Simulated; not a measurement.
Nudged elastic band run: Cl₂FH₅OSi₂

input.yaml

```yaml
crystal:
  periodic: [false, false, false]
  atoms:
    - { symbol: Si, position_ang: [0.00659, 0.49807, -0.243057] }
    - { symbol: Cl, position_ang: [0.663188, 0.54876, 1.694529] }
    - { symbol: F, position_ang: [1.223375, 0.985761, -1.194616] }
    - { symbol: O, position_ang: [-1.270389, 1.498457, -0.434848] }
    - { symbol: Si, position_ang: [-2.834654, 1.584679, -1.076593] }
    - { symbol: H, position_ang: [-3.73206, 0.63245, -0.340374] }
    - { symbol: H, position_ang: [-3.30018, 2.995237, -0.886491] }
    - { symbol: H, position_ang: [-2.805284, 1.235039, -2.536455] }
    - { symbol: Cl, position_ang: [-0.480421, -1.425464, -0.783127] }
    - { symbol: H, position_ang: [1.36139, -3.323904, 2.165922] }
    - { symbol: H, position_ang: [1.090744, -2.702186, 1.802011] }
basis:
  gaussian: { orbitals: def2-SVP }
hamiltonian:
  xc: pbe
neb:
  order_check: false
  images: 7
  f_tol: 0.05
  max_iterations: 60
  final_atoms:
    - { symbol: Si, position_ang: [0.33559202, -0.71615888, -0.78540216] }
    - { symbol: Cl, position_ang: [-0.92185099, 0.61254163, 3.0750343] }
    - { symbol: F, position_ang: [1.32631141, 0.07238393, -1.80378645] }
    - { symbol: O, position_ang: [-0.69929287, 0.37439591, -0.08172982] }
    - { symbol: Si, position_ang: [-2.17799691, 1.12118923, -0.51906613] }
    - { symbol: H, position_ang: [-3.31128665, 0.21774713, -0.14081684] }
    - { symbol: H, position_ang: [-2.23588776, 2.40870614, 0.23914307] }
    - { symbol: H, position_ang: [-2.17589128, 1.37080986, -1.99841159] }
    - { symbol: Cl, position_ang: [-0.74307573, -2.07837775, -1.89392322] }
    - { symbol: H, position_ang: [1.13920387, -1.37460424, 0.27193128] }
    - { symbol: H, position_ang: [-0.61352614, 0.51826603, 1.80392855] }
  initial_path:
    images:
      - { positions_ang: [[0.00659, 0.49807, -0.243057], [0.663188, 0.54876, 1.694529], [1.223375, 0.985761, -1.194616], [-1.270389, 1.498457, -0.434848], [-2.834654, 1.584679, -1.076593], [-3.73206, 0.63245, -0.340374], [-3.30018, 2.995237, -0.886491], [-2.805284, 1.235039, -2.536455], [-0.480421, -1.425464, -0.783127], [1.36139, -3.323904, 2.165922], [1.090744, -2.702186, 1.802011]] }
      - { positions_ang: [[0.00940682, 0.38457403, -0.19540277], [0.53387573, 0.40794022, 1.87678595], [1.28902529, 0.77296636, -1.06011175], [-1.17024441, 1.47004555, -0.45990898], [-2.75151544, 1.53045668, -1.04045324], [-3.60518692, 0.60452505, -0.25213381], [-3.23335228, 2.92806951, -0.88252158], [-2.7713906, 1.13658085, -2.47319192], [-0.59310542, -1.50074555, -0.77627167], [1.21545693, -2.86016767, 1.73152661], [0.9993293, -2.34734602, 1.69858417]] }
      - { positions_ang: [[0.01222363, 0.27107806, -0.14774854], [0.40456347, 0.26712043, 2.05904289], [1.35467557, 0.56017172, -0.9256075], [-1.07009982, 1.4416341, -0.48496997], [-2.66837687, 1.47623435, -1.00431348], [-3.47831384, 0.5766001, -0.16389363], [-3.16652455, 2.86090203, -0.87855216], [-2.73749721, 1.0381227, -2.40992884], [-0.70578984, -1.5760271, -0.76941634], [1.06952385, -2.39643135, 1.29713123], [0.90791461, -1.99250605, 1.59515733]] }
      - { positions_ang: [[0.01504045, 0.15758209, -0.10009431], [0.2752512, 0.12630065, 2.24129984], [1.42032586, 0.34737707, -0.79110324], [-0.96995523, 1.41322265, -0.51003095], [-2.58523831, 1.42201203, -0.96817373], [-3.35144076, 0.54867516, -0.07565344], [-3.09969683, 2.79373454, -0.87458274], [-2.70360381, 0.93966455, -2.34666576], [-0.81847426, -1.65130864, -0.76256101], [0.92359078, -1.93269502, 0.86273584], [0.81649991, -1.63766607, 1.4917305]] }
      - { positions_ang: [[0.01785726, 0.04408612, -0.05244009], [0.14593893, -0.01451914, 2.42355679], [1.48597614, 0.13458243, -0.65659899], [-0.86981064, 1.3848112, -0.53509193], [-2.50209974, 1.36778971, -0.93203397], [-3.22456767, 0.52075021, 0.01258674], [-3.03286911, 2.72656705, -0.87061332], [-2.66971041, 0.84120641, -2.28340268], [-0.93115868, -1.72659019, -0.75570567], [0.77765771, -1.4689587, 0.42834045], [0.72508521, -1.2828261, 1.38830367]] }
      - { positions_ang: [[0.09729095, -0.14597513, -0.2356806], [-0.12100855, 0.14224605, 2.58642616], [1.44605996, 0.11903281, -0.94339585], [-0.8271812, 1.13220738, -0.42175141], [-2.42107403, 1.30613959, -0.82879201], [-3.24624742, 0.44499944, -0.02576415], [-2.83362377, 2.64710182, -0.59317423], [-2.54625563, 0.97360727, -2.2121549], [-0.88413794, -1.81453708, -1.04026006], [0.86804425, -1.44537008, 0.38923816], [0.39043237, -0.83255307, 1.49220989]] }
      - { positions_ang: [[0.17672464, -0.33603638, -0.41892112], [-0.38795603, 0.29901125, 2.74929554], [1.40614378, 0.10348318, -1.23019272], [-0.78455176, 0.87960355, -0.30841088], [-2.34004832, 1.24448947, -0.72555005], [-3.26792716, 0.36924867, -0.06411505], [-2.63437843, 2.5676366, -0.31573513], [-2.42280085, 1.10600813, -2.14090713], [-0.8371172, -1.90248397, -1.32481445], [0.95843079, -1.42178147, 0.35013587], [0.05577954, -0.38228003, 1.59611611]] }
      - { positions_ang: [[0.25615833, -0.52609763, -0.60216164], [-0.65490351, 0.45577644, 2.91216492], [1.3662276, 0.08793356, -1.51698958], [-0.74192231, 0.62699973, -0.19507035], [-2.25902261, 1.18283935, -0.62230809], [-3.28960691, 0.2934979, -0.10246594], [-2.43513309, 2.48817137, -0.03829603], [-2.29934606, 1.238409, -2.06965936], [-0.79009646, -1.99043086, -1.60936883], [1.04881733, -1.39819285, 0.31103357], [-0.2788733, 0.067993, 1.70002233]] }
      - { positions_ang: [[0.33559202, -0.71615888, -0.78540216], [-0.92185099, 0.61254163, 3.0750343], [1.32631141, 0.07238393, -1.80378645], [-0.69929287, 0.37439591, -0.08172982], [-2.17799691, 1.12118923, -0.51906613], [-3.31128665, 0.21774713, -0.14081684], [-2.23588776, 2.40870614, 0.23914307], [-2.17589128, 1.37080986, -1.99841159], [-0.74307573, -2.07837775, -1.89392322], [1.13920387, -1.37460424, 0.27193128], [-0.61352614, 0.51826603, 1.80392855]] }
```

Run as:

```bash
$ dft run input.yaml --threads 4 --pin off --max-ram 5120MiB --backend cpu --events-out ev --progress --plain --runs-dir out
```

Output, in part (warnings, iteration lines, the closing report on the highest movable image, with atoms numbered from 0):

```
NEB end point (image 0): max|allowed force component| = 2.647e-2 eV/Å (the criterion of neb.relax_end_points is 1.000e-2)
NEB end point (image 8): max|allowed force component| = 7.114e-3 eV/Å (the criterion of neb.relax_end_points is 1.000e-2)
NEB iter   1: max|band force component| = 1.559e1 eV/Å  barrier→ = 3.1159 eV  barrier← = 2.5690 eV  Δτ_max = 0.2000 Å  (249 SCF iters)
NEB iter   2: max|band force component| = 2.645e0 eV/Å  barrier→ = 2.2749 eV  barrier← = 1.7280 eV  Δτ_max = 0.2000 Å  (220 SCF iters)
NEB iter   3: max|band force component| = 1.292e0 eV/Å  barrier→ = 1.8149 eV  barrier← = 1.2680 eV  Δτ_max = 0.1999 Å  (218 SCF iters)
NEB iter   4: max|band force component| = 9.880e-1 eV/Å  barrier→ = 1.6132 eV  barrier← = 1.0663 eV  Δτ_max = 0.2000 Å  (206 SCF iters)
NEB iter   5: max|band force component| = 8.527e-1 eV/Å  barrier→ = 1.5100 eV  barrier← = 0.9631 eV  Δτ_max = 0.1979 Å  (203 SCF iters)
NEB iter   6: max|band force component| = 5.696e-1 eV/Å  barrier→ = 1.4690 eV  barrier← = 0.9220 eV  CI = image 5  Δτ_max = 0.2000 Å  (205 SCF iters)
NEB iter   7: max|band force component| = 1.291e0 eV/Å  barrier→ = 2.0177 eV  barrier← = 1.4708 eV  CI = image 5  Δτ_max = 0.1002 Å  (211 SCF iters)
NEB iter   8: max|band force component| = 8.982e-1 eV/Å  barrier→ = 2.1174 eV  barrier← = 1.5705 eV  CI = image 5  Δτ_max = 0.2000 Å  (202 SCF iters)
NEB iter   9: max|band force component| = 6.799e-1 eV/Å  barrier→ = 2.2189 eV  barrier← = 1.6720 eV  CI = image 5  Δτ_max = 0.1463 Å  (209 SCF iters)
NEB iter  10: max|band force component| = 5.735e-1 eV/Å  barrier→ = 2.2043 eV  barrier← = 1.6573 eV  CI = image 5  Δτ_max = 0.1484 Å  (206 SCF iters)
NEB iter  11: max|band force component| = 2.773e-1 eV/Å  barrier→ = 2.2024 eV  barrier← = 1.6555 eV  CI = image 5  Δτ_max = 0.1341 Å  (207 SCF iters)
NEB iter  12: max|band force component| = 1.326e-1 eV/Å  barrier→ = 2.1964 eV  barrier← = 1.6495 eV  CI = image 5  Δτ_max = 0.1771 Å  (209 SCF iters)
NEB iter  13: max|band force component| = 7.846e-1 eV/Å  barrier→ = 2.1915 eV  barrier← = 1.6445 eV  CI = image 5  Δτ_max = 0.0878 Å  (208 SCF iters)
NEB iter  14: max|band force component| = 2.127e-1 eV/Å  barrier→ = 2.1888 eV  barrier← = 1.6419 eV  CI = image 5  Δτ_max = 0.0655 Å  (204 SCF iters)
NEB iter  15: max|band force component| = 1.107e-1 eV/Å  barrier→ = 2.1857 eV  barrier← = 1.6388 eV  CI = image 5  Δτ_max = 0.1742 Å  (199 SCF iters)
NEB iter  16: max|band force component| = 2.091e-1 eV/Å  barrier→ = 2.1842 eV  barrier← = 1.6373 eV  CI = image 5  Δτ_max = 0.0885 Å  (199 SCF iters)
NEB iter  17: max|band force component| = 4.198e-1 eV/Å  barrier→ = 2.1801 eV  barrier← = 1.6332 eV  CI = image 5  Δτ_max = 0.0440 Å  (205 SCF iters)
NEB iter  18: max|band force component| = 9.319e-2 eV/Å  barrier→ = 2.1782 eV  barrier← = 1.6313 eV  CI = image 5  Δτ_max = 0.0645 Å  (207 SCF iters)
NEB iter  19: max|band force component| = 8.239e-2 eV/Å  barrier→ = 2.1770 eV  barrier← = 1.6301 eV  CI = image 5  Δτ_max = 0.0633 Å  (208 SCF iters)
NEB iter  20: max|band force component| = 4.776e-2 eV/Å  barrier→ = 2.1759 eV  barrier← = 1.6289 eV  CI = image 5  Δτ_max = 0.0289 Å  (195 SCF iters)
NEB iter  21: max|band force component| = 5.082e-2 eV/Å  barrier→ = 2.1747 eV  barrier← = 1.6277 eV  CI = image 5  Δτ_max = 0.0871 Å  (30 SCF iters)
NEB iter  22: max|band force component| = 7.068e-2 eV/Å  barrier→ = 2.1733 eV  barrier← = 1.6264 eV  CI = image 5  Δτ_max = 0.0444 Å  (198 SCF iters)
NEB iter  23: max|band force component| = 8.518e-2 eV/Å  barrier→ = 2.1718 eV  barrier← = 1.6249 eV  CI = image 5  Δτ_max = 0.0220 Å  (196 SCF iters)
NEB iter  24: max|band force component| = 5.181e-2 eV/Å  barrier→ = 2.1707 eV  barrier← = 1.6237 eV  CI = image 5  Δτ_max = 0.0439 Å  (198 SCF iters)
NEB iter  25: max|band force component| = 1.127e-1 eV/Å  barrier→ = 2.1684 eV  barrier← = 1.6215 eV  CI = image 5  Δτ_max = 0.0220 Å  (199 SCF iters)
NEB iter  26: max|band force component| = 5.224e-2 eV/Å  barrier→ = 2.1671 eV  barrier← = 1.6202 eV  CI = image 5  Δτ_max = 0.0440 Å  (202 SCF iters)
NEB iter  27: max|band force component| = 6.475e-2 eV/Å  barrier→ = 2.1648 eV  barrier← = 1.6179 eV  CI = image 5  Δτ_max = 0.0439 Å  (200 SCF iters)
NEB iter  28: max|band force component| = 2.323e-1 eV/Å  barrier→ = 2.1623 eV  barrier← = 1.6153 eV  CI = image 5  Δτ_max = 0.0221 Å  (210 SCF iters)
NEB iter  29: max|band force component| = 9.139e-2 eV/Å  barrier→ = 2.1611 eV  barrier← = 1.6141 eV  CI = image 5  Δτ_max = 0.0393 Å  (203 SCF iters)
NEB iter  30: max|band force component| = 5.839e-2 eV/Å  barrier→ = 2.1592 eV  barrier← = 1.6122 eV  CI = image 5  Δτ_max = 0.0322 Å  (202 SCF iters)
NEB iter  31: max|band force component| = 5.891e-2 eV/Å  barrier→ = 2.1572 eV  barrier← = 1.6103 eV  CI = image 5  Δτ_max = 0.0438 Å  (201 SCF iters)
NEB iter  32: max|band force component| = 6.607e-2 eV/Å  barrier→ = 2.1552 eV  barrier← = 1.6083 eV  CI = image 5  Δτ_max = 0.0417 Å  (209 SCF iters)
NEB iter  33: max|band force component| = 5.906e-2 eV/Å  barrier→ = 2.1529 eV  barrier← = 1.6060 eV  CI = image 5  Δτ_max = 0.0440 Å  (207 SCF iters)
NEB iter  34: max|band force component| = 6.718e-2 eV/Å  barrier→ = 2.1503 eV  barrier← = 1.6034 eV  CI = image 5  Δτ_max = 0.0607 Å  (205 SCF iters)
NEB iter  35: max|band force component| = 6.264e-2 eV/Å  barrier→ = 2.1473 eV  barrier← = 1.6004 eV  CI = image 5  Δτ_max = 0.0874 Å  (205 SCF iters)
NEB iter  36: max|band force component| = 1.018e-1 eV/Å  barrier→ = 2.1448 eV  barrier← = 1.5978 eV  CI = image 5  Δτ_max = 0.0440 Å  (204 SCF iters)
NEB iter  37: max|band force component| = 7.406e-2 eV/Å  barrier→ = 2.1428 eV  barrier← = 1.5958 eV  CI = image 5  Δτ_max = 0.0440 Å  (208 SCF iters)
NEB iter  38: max|band force component| = 6.195e-2 eV/Å  barrier→ = 2.1412 eV  barrier← = 1.5943 eV  CI = image 5  Δτ_max = 0.0292 Å  (206 SCF iters)
NEB iter  39: max|band force component| = 6.107e-2 eV/Å  barrier→ = 2.1402 eV  barrier← = 1.5932 eV  CI = image 5  Δτ_max = 0.0312 Å  (210 SCF iters)
NEB iter  40: max|band force component| = 5.594e-2 eV/Å  barrier→ = 2.1393 eV  barrier← = 1.5923 eV  CI = image 5  Δτ_max = 0.0440 Å  (201 SCF iters)
NEB iter  41: max|band force component| = 5.065e-2 eV/Å  barrier→ = 2.1381 eV  barrier← = 1.5911 eV  CI = image 5  Δτ_max = 0.0881 Å  (207 SCF iters)
NEB iter  42: max|band force component| = 4.511e-2 eV/Å  barrier→ = 2.1363 eV  barrier← = 1.5894 eV  CI = image 5  Δτ_max = 0.0000 Å  (403 SCF iters)
Total energy: -45609.45884525 eV, -1676.1166973612 hartree
Atom 0 at     0.197910    -0.233844    -0.220897 Å, force     0.012696     0.042958    -0.008327 eV/Å
Atom 1 at     0.090049     0.394289     2.116077 Å, force     0.002332     0.026959     0.012347 eV/Å
Atom 2 at     1.724406     0.277132    -0.356107 Å, force     0.010829    -0.009295     0.000039 eV/Å
Atom 3 at    -0.928195     0.896369    -0.579465 Å, force    -0.020340    -0.043238     0.015202 eV/Å
Atom 4 at    -2.562465     1.294688    -0.731664 Å, force     0.005787     0.009787    -0.001003 eV/Å
Atom 5 at    -3.272391     0.953238     0.546734 Å, force     0.000495     0.001877     0.000470 eV/Å
Atom 6 at    -2.627010     2.766996    -0.995346 Å, force    -0.000208    -0.000801    -0.002338 eV/Å
Atom 7 at    -3.163917     0.527397    -1.873241 Å, force    -0.000616    -0.002187     0.001396 eV/Å
Atom 8 at    -0.038842    -1.582913    -1.813323 Å, force     0.005002     0.000632    -0.004578 eV/Å
Atom 9 at     0.271708    -1.677709     0.655139 Å, force    -0.012634     0.001411     0.001546 eV/Å
Atom 10 at     0.231045    -1.088744     1.418994 Å, force    -0.003344    -0.028102    -0.014753 eV/Å
Dipole moment:    -0.393348    -0.140562     0.025588 e Å
```

It converged. The band force fell under the threshold earlier too, but the program's further tests of the path sent the band on. Neighbouring images differ by up to 1.4 eV, so the band resolves the path poorly. A vibrational analysis at the climbing image gives one clearly imaginary mode, 776i cm⁻¹, and a faint second one (33i cm⁻¹) that may be numerical noise or a soft torsion: probably a first-order saddle point. The orbitals stay closed-shell, which can raise the energy where a bond breaks towards radicals; this wasn't checked here.

Final band (atoms are numbered from 1 in the order of the input):

```
image  path coordinate (Å)  energy (kcal/mol)  Si1–Cl2 (Å)  H10–H11 (Å)  Si1–H10 (Å)
    0                 0.00                0.0         2.05         0.77         4.72
    1                 1.19                0.1         2.05         0.77         4.53
    2                 2.37                0.4         2.05         0.77         4.18
    3                 3.56                2.6         2.06         0.77         3.45
    4                 4.75               18.5         2.10         0.77         2.56
    5                 5.93               49.3         2.42         0.97         1.69
    6                 7.71               16.9         3.77         2.06         1.49
    7                 9.49               12.9         4.03         2.81         1.48
    8                11.26               12.6         4.27         3.00         1.48
```

Time of the run: 5.9 min on 4 threads of Arm Neoverse V2 (shared host), peak memory 0.2 GiB.
